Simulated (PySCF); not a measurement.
A side-by-side comparison of computed properties.

First species: C₅H₄F₆.
Numbering: `[F:1]/[CH:2]=[C:3](/[CH2:4][C:5]([F:6])([F:7])[F:8])[CH:9]([F:10])[F:11]` (hydrogens: H12 on C2; H13, H14 on C4; H15 on C9)

Second species: C6H16OSi2.
InChI=1S/C6H16OSi2/c1-4-9(2,3)7-8-5-6-8/h8H,4-6H2,1-3H3

Levels: PBE0/pcSseg-1 for dipole moment, HOMO energy, LUMO energy and HOMO–LUMO gap; GFN2-xTB for rotational constant A and rotational constant C. Geometries: GFN2-xTB. Each species is one conformer at its optimised geometry, gas phase, non-relativistic unless stated. Electronic properties by PySCF.

Dipoles, sizes and rotational constants follow the conformer. The torsions of the flexible species, by atom-mapped SMILES:
- `[F:1]/[CH:2]=[C:3](/[CH2:4][C:5]([F:6])([F:7])[F:8])[CH:9]([F:10])[F:11]`: C2–C3–C4–C5 0°, C3–C4–C5–F6 -60°, C2–C3–C9–F10 122°
- `[CH3:1][CH2:2][Si:3]([CH3:4])([CH3:5])[O:6][SiH:7]1[CH2:8][CH2:9]1`: C1–C2–Si3–C4 -64°, C2–Si3–O6–Si7 168°, Si3–O6–Si7–C8 21°

| property | column X | column Y |
| --- | --- | --- |
| dipole moment | 0.77 D | 0.58 D |
| HOMO energy | -6.50 eV | -8.31 eV |
| LUMO energy | 0.97 eV | -0.62 eV |
| HOMO–LUMO gap | 7.47 eV | 7.69 eV |
| rotational constant A | 2.207 GHz | 1.505 GHz |
| rotational constant C | 0.584 GHz | 0.564 GHz |

Which column belongs to which species?

Column X is the second species and column Y the first. The first has 15 atoms and 88 electrons, the second 25 and 88.

How does each property change from the first species to the second?

dipole moment +0.19 D; HOMO energy +1.81 eV; LUMO energy +1.59 eV; HOMO–LUMO gap -0.22 eV; rotational constant A +0.702 GHz; rotational constant C +0.020 GHz.

On the first: In atomic units the dipole is 0.23 e·bohr (1 au = 2.5417 D). A dipole of 0.58 D is allowed in Cs, and pure rotational transitions are dipole-allowed.

On the second: In atomic units the dipole is 0.30 e·bohr (1 au = 2.5417 D).

Time and hardware: of two timed runs behind this (PBE0/pcSseg-1 NMR shielding; inputs of 15 to 25 atoms), the shorter took 41 s of wall time and the longer 61 s, on one thread of Intel Xeon Platinum 8488C (where recorded). Some hosts were shared with other jobs.
